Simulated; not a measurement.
Nudged elastic band run: AlClH$_{8}$N$_{2}$

The input (input.yaml):

```yaml
crystal:
  periodic: [false, false, false]
  atoms:
    - { symbol: Al, position_ang: [-1.441869, -0.664336, -0.934283] }
    - { symbol: Cl, position_ang: [0.146843, -0.236306, -2.369059] }
    - { symbol: H, position_ang: [-2.153739, -2.069424, -1.176904] }
    - { symbol: H, position_ang: [-2.289307, 0.627918, -0.535104] }
    - { symbol: H, position_ang: [0.359519, -0.151233, 0.785042] }
    - { symbol: "N", position_ang: [-0.297979, -0.958881, 0.6873] }
    - { symbol: H, position_ang: [1.422066, 1.289626, -0.547] }
    - { symbol: "N", position_ang: [1.424432, 1.352607, 0.469811] }
    - { symbol: H, position_ang: [-0.832632, -1.038323, 1.548549] }
    - { symbol: H, position_ang: [0.266669, -1.800715, 0.604755] }
    - { symbol: H, position_ang: [2.394912, 1.403632, 0.76305] }
    - { symbol: H, position_ang: [1.001083, 2.245536, 0.703843] }
basis:
  gaussian: { orbitals: def2-mTZVP }
hamiltonian:
  xc: pbe0
neb:
  order_check: false
  images: 7
  f_tol: 0.03
  max_iterations: 60
  final_atoms:
    - { symbol: Al, position_ang: [-1.47648573, -0.80782796, -0.99897756] }
    - { symbol: Cl, position_ang: [-0.30132888, 0.5297581, -2.25894159] }
    - { symbol: H, position_ang: [-1.32102571, -2.33749408, -1.41512673] }
    - { symbol: H, position_ang: [-2.89713151, -0.20193614, -0.60904903] }
    - { symbol: H, position_ang: [0.31246019, -0.03327994, 0.73658324] }
    - { symbol: "N", position_ang: [-0.47261278, -0.72542343, 0.75077432] }
    - { symbol: H, position_ang: [1.43206528, 1.37589063, -0.53964365] }
    - { symbol: "N", position_ang: [1.6543421, 1.22502714, 0.44327435] }
    - { symbol: H, position_ang: [-1.08628615, -0.46713191, 1.51924241] }
    - { symbol: H, position_ang: [-0.06954845, -1.62872872, 0.98599634] }
    - { symbol: H, position_ang: [2.62833559, 0.94122519, 0.48566821] }
    - { symbol: H, position_ang: [1.59721406, 2.13002212, 0.90019967] }
  initial_path:
    images:
      - { positions_ang: [[-1.441869, -0.664336, -0.934283], [0.146843, -0.236306, -2.369059], [-2.153739, -2.069424, -1.176904], [-2.289307, 0.627918, -0.535104], [0.359519, -0.151233, 0.785042], [-0.297979, -0.958881, 0.6873], [1.422066, 1.289626, -0.547], [1.424432, 1.352607, 0.469811], [-0.832632, -1.038323, 1.548549], [0.266669, -1.800715, 0.604755], [2.394912, 1.403632, 0.76305], [1.001083, 2.245536, 0.703843]] }
      - { positions_ang: [[-1.46651606, -0.68619198, -0.93323627], [0.15653507, -0.016772, -2.34864775], [-2.04372219, -2.08654709, -1.27943536], [-2.40522529, 0.51627445, -0.58940226], [0.4223892, -0.08152572, 0.79298201], [-0.30234329, -0.92803804, 0.75045227], [1.32957817, 1.23076563, -0.61450524], [1.43074809, 1.29165848, 0.46559493], [-0.83390253, -0.93684171, 1.60771196], [0.24704814, -1.77659396, 0.72542649], [2.4061107, 1.28353631, 0.69168213], [1.05929798, 2.19037664, 0.7313771]] }
      - { positions_ang: [[-1.49116312, -0.70804795, -0.93218954], [0.16622713, 0.20276199, -2.32823651], [-1.93370537, -2.10367019, -1.38196672], [-2.52114358, 0.40463089, -0.64370053], [0.48525941, -0.01181844, 0.80092201], [-0.30670758, -0.89719509, 0.81360454], [1.23709033, 1.17190526, -0.68201049], [1.43706419, 1.23070996, 0.46137886], [-0.83517306, -0.83536042, 1.66687493], [0.22742728, -1.75247293, 0.84609797], [2.41730941, 1.16344063, 0.62031427], [1.11751297, 2.13521728, 0.75891121]] }
      - { positions_ang: [[-1.51581017, -0.72990393, -0.93114281], [0.1759192, 0.42229599, -2.30782526], [-1.82368856, -2.12079328, -1.48449809], [-2.63706188, 0.29298734, -0.69799879], [0.54812961, 0.05788884, 0.80886202], [-0.31107188, -0.86635213, 0.87675681], [1.1446025, 1.11304488, -0.74951573], [1.44338028, 1.16976144, 0.45716279], [-0.83644359, -0.73387912, 1.72603789], [0.20780642, -1.72835189, 0.96676946], [2.42850811, 1.04334494, 0.5489464], [1.17572795, 2.08005792, 0.78644531]] }
      - { positions_ang: [[-1.54045723, -0.7517599, -0.93009608], [0.18561127, 0.64182998, -2.28741402], [-1.71367174, -2.13791638, -1.58702945], [-2.75298017, 0.18134378, -0.75229705], [0.61099981, 0.12759612, 0.81680202], [-0.31543617, -0.83550917, 0.93990907], [1.05211467, 1.05418451, -0.81702097], [1.44969637, 1.10881292, 0.45294672], [-0.83771411, -0.63239783, 1.78520085], [0.18818555, -1.70423085, 1.08744094], [2.43970682, 0.92324926, 0.47757853], [1.23394293, 2.02489856, 0.81397942]] }
      - { positions_ang: [[-1.52446436, -0.76577692, -0.94731645], [0.06387623, 0.61381201, -2.28029591], [-1.61551023, -2.1878108, -1.54405377], [-2.78901801, 0.0855238, -0.71648504], [0.53636491, 0.08737711, 0.79674733], [-0.35473032, -0.80798774, 0.89262539], [1.14710232, 1.13461104, -0.74767664], [1.50085781, 1.13786647, 0.45052863], [-0.89985712, -0.59108135, 1.71871124], [0.12375205, -1.68535532, 1.06207979], [2.48686401, 0.92774324, 0.47960095], [1.32476071, 2.05117945, 0.83553448]] }
      - { positions_ang: [[-1.50847148, -0.77979393, -0.96453682], [-0.0578588, 0.58579404, -2.27317781], [-1.51734872, -2.23770523, -1.50107809], [-2.82505584, -0.01029618, -0.68067304], [0.46173, 0.04715809, 0.77669263], [-0.39402447, -0.7804663, 0.8453417], [1.24208997, 1.21503757, -0.67833231], [1.55201924, 1.16692003, 0.44811054], [-0.96200013, -0.54976487, 1.65222163], [0.05931855, -1.66647979, 1.03671864], [2.5340212, 0.93223722, 0.48162337], [1.4155785, 2.07746034, 0.85708955]] }
      - { positions_ang: [[-1.49247861, -0.79381095, -0.98175719], [-0.17959384, 0.55777607, -2.2660597], [-1.41918722, -2.28759965, -1.45810241], [-2.86109368, -0.10611616, -0.64486103], [0.38709509, 0.00693908, 0.75663794], [-0.43331863, -0.75294486, 0.79805801], [1.33707762, 1.2954641, -0.60898798], [1.60318067, 1.19597358, 0.44569244], [-1.02414314, -0.50844839, 1.58573202], [-0.00511495, -1.64760426, 1.01135749], [2.58117839, 0.93673121, 0.48364579], [1.50639628, 2.10374123, 0.87864461]] }
      - { positions_ang: [[-1.47648573, -0.80782796, -0.99897756], [-0.30132888, 0.5297581, -2.25894159], [-1.32102571, -2.33749408, -1.41512673], [-2.89713151, -0.20193614, -0.60904903], [0.31246019, -0.03327994, 0.73658324], [-0.47261278, -0.72542343, 0.75077432], [1.43206528, 1.37589063, -0.53964365], [1.6543421, 1.22502714, 0.44327435], [-1.08628615, -0.46713191, 1.51924241], [-0.06954845, -1.62872872, 0.98599634], [2.62833559, 0.94122519, 0.48566821], [1.59721406, 2.13002212, 0.90019967]] }
```

Command:

```bash
$ dft run input.yaml --threads 2 --pin off --max-ram 3072MiB --backend cpu --events-out ev --progress --plain --runs-dir out
```

Output, in part (warnings, iteration lines, the closing report on the highest movable image, with atoms numbered from 0):

```
NEB end point (image 0): max|allowed force component| = 6.563e-3 eV/Å (the criterion of neb.relax_end_points is 1.000e-2)
NEB end point (image 8): max|allowed force component| = 2.599e-2 eV/Å (the criterion of neb.relax_end_points is 1.000e-2)
NEB iter   1: max|band force component| = 3.928e0 eV/Å  barrier→ = 2.1210 eV  barrier← = 2.0942 eV  Δτ_max = 0.2000 Å  (232 SCF iters)
NEB iter   2: max|band force component| = 2.826e0 eV/Å  barrier→ = 0.9680 eV  barrier← = 0.9411 eV  Δτ_max = 0.2000 Å  (199 SCF iters)
NEB iter   3: max|band force component| = 6.964e0 eV/Å  barrier→ = 1.1146 eV  barrier← = 1.0877 eV  Δτ_max = 0.1001 Å  (192 SCF iters)
NEB iter   4: max|band force component| = 1.607e0 eV/Å  barrier→ = 0.5024 eV  barrier← = 0.4755 eV  Δτ_max = 0.1969 Å  (199 SCF iters)
NEB iter   5: max|band force component| = 1.309e0 eV/Å  barrier→ = 0.3541 eV  barrier← = 0.3272 eV  Δτ_max = 0.1989 Å  (195 SCF iters)
NEB iter   6: max|band force component| = 9.457e-1 eV/Å  barrier→ = 0.1607 eV  barrier← = 0.1338 eV  Δτ_max = 0.1966 Å  (195 SCF iters)
NEB iter   7: max|band force component| = 1.404e0 eV/Å  barrier→ = 0.0799 eV  barrier← = 0.0530 eV  Δτ_max = 0.1000 Å  (196 SCF iters)
NEB iter   8: max|band force component| = 4.204e-1 eV/Å  barrier→ = 0.0241 eV  barrier← = -0.0028 eV  CI = image 7  Δτ_max = 0.1320 Å  (200 SCF iters)
NEB iter   9: max|band force component| = 2.171e-1 eV/Å  barrier→ = 0.0249 eV  barrier← = -0.0020 eV  CI = image 7  Δτ_max = 0.0620 Å  (190 SCF iters)
NEB iter  10: max|band force component| = 1.705e-1 eV/Å  barrier→ = 0.0255 eV  barrier← = -0.0013 eV  CI = image 7  Δτ_max = 0.0345 Å  (184 SCF iters)
NEB iter  11: max|band force component| = 7.868e-2 eV/Å  barrier→ = 0.0260 eV  barrier← = -0.0008 eV  CI = image 7  Δτ_max = 0.0266 Å  (196 SCF iters)
NEB iter  12: max|band force component| = 6.122e-2 eV/Å  barrier→ = 0.0264 eV  barrier← = -0.0005 eV  CI = image 7  Δτ_max = 0.0184 Å  (169 SCF iters)
NEB iter  13: max|band force component| = 5.969e-2 eV/Å  barrier→ = 0.0266 eV  barrier← = -0.0003 eV  CI = image 7  Δτ_max = 0.0129 Å  (152 SCF iters)
NEB iter  14: max|band force component| = 4.353e-2 eV/Å  barrier→ = 0.0264 eV  barrier← = -0.0004 eV  CI = image 7  Δτ_max = 0.0157 Å  (148 SCF iters)
NEB iter  15: max|band force component| = 3.381e-2 eV/Å  barrier→ = 0.0266 eV  barrier← = -0.0003 eV  CI = image 7  Δτ_max = 0.0192 Å  (149 SCF iters)
NEB iter  16: max|band force component| = 1.550e-2 eV/Å  barrier→ = 0.0264 eV  barrier← = -0.0005 eV  CI = image 7  Δτ_max = 0.0000 Å  (335 SCF iters)
Total energy: -22223.57336635 eV, -816.7012575341 hartree
Atom 0 at    -1.483160    -0.797239    -0.996257 Å, force    -0.002188    -0.001416     0.009098 eV/Å
Atom 1 at    -0.294922     0.524305    -2.262656 Å, force     0.006176     0.002634    -0.006536 eV/Å
Atom 2 at    -1.352585    -2.329868    -1.415261 Å, force    -0.002097    -0.008871    -0.002373 eV/Å
Atom 3 at    -2.895017    -0.170809    -0.601227 Å, force    -0.007155     0.005773     0.001470 eV/Å
Atom 4 at     0.318664    -0.036731     0.739765 Å, force     0.010065     0.006978     0.005643 eV/Å
Atom 5 at    -0.467587    -0.728241     0.747519 Å, force     0.006106    -0.000672    -0.005642 eV/Å
Atom 6 at     1.429418     1.375726    -0.535971 Å, force    -0.002016     0.001556     0.001292 eV/Å
Atom 7 at     1.656913     1.219640     0.444950 Å, force     0.003590     0.000912     0.001180 eV/Å
Atom 8 at    -1.080518    -0.477354     1.519150 Å, force    -0.005687    -0.002475    -0.002262 eV/Å
Atom 9 at    -0.065761    -1.634654     0.973136 Å, force    -0.000531    -0.002739    -0.000759 eV/Å
Atom 10 at     2.630396     0.933059     0.479908 Å, force    -0.001984    -0.002417    -0.000144 eV/Å
Atom 11 at     1.604159     2.122267     0.906945 Å, force    -0.004280     0.000737    -0.000967 eV/Å
Dipole moment:     0.754077     0.130210     1.225105 e Å
```

It converged. The highest image is an end point: on this band no image between the ends rises above it.

Final band:

```json
{"image": "0", "path coordinate (Å)": "0.00", "energy (eV)": "0.000"}
{"image": "1", "path coordinate (Å)": "0.30", "energy (eV)": "0.001"}
{"image": "2", "path coordinate (Å)": "0.60", "energy (eV)": "0.005"}
{"image": "3", "path coordinate (Å)": "0.90", "energy (eV)": "0.009"}
{"image": "4", "path coordinate (Å)": "1.20", "energy (eV)": "0.014"}
{"image": "5", "path coordinate (Å)": "1.50", "energy (eV)": "0.019"}
{"image": "6", "path coordinate (Å)": "1.80", "energy (eV)": "0.024"}
{"image": "7", "path coordinate (Å)": "2.10", "energy (eV)": "0.026"}
{"image": "8", "path coordinate (Å)": "2.14", "energy (eV)": "0.027"}
```

Time of the run: 3.2 min on 2 threads of AMD EPYC 9R14 (Zen 4), on a shared host, peak memory 0.24 GiB.
